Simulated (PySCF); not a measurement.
CoH₁₈N₆, SMILES [NH3]->[Co+3](<-[NH3])(<-[NH3])(<-[NH3])(<-[NH3])<-[NH3], charge +3, multiplicity 1. Heavy atoms are numbered as in [Co+3:1](<-[NH3:2])(<-[NH3:6])(<-[NH3:10])(<-[NH3:14])(<-[NH3:18])<-[NH3:22]. Hydrogens are named by the atom that carries them.

Geometry optimised at PBE0-D3(BJ)/def2-SVP. The multiplicity is an assumed one; other spin states were not compared. The isomer is the one that the SMILES or the coordinates give; other isomers of the formula were not compared.

The numbers are results of PySCF with PBE/def2-SVP, not measurements.

ESP charges are fitted to the potential on shells at 1.4 to 2.0 van der Waals radii. Atomic charges (e), one atom of each kind:

```csv
atom,Löwdin,IAO,ESP fit,Mulliken,meta-Löwdin
Co1,0.06,1.01,0.94,0.18,0.95
N2 (NH3),0.12,-0.60,-0.80,-0.11,-0.47
H on N2,0.12,0.31,0.38,0.19,0.27
```
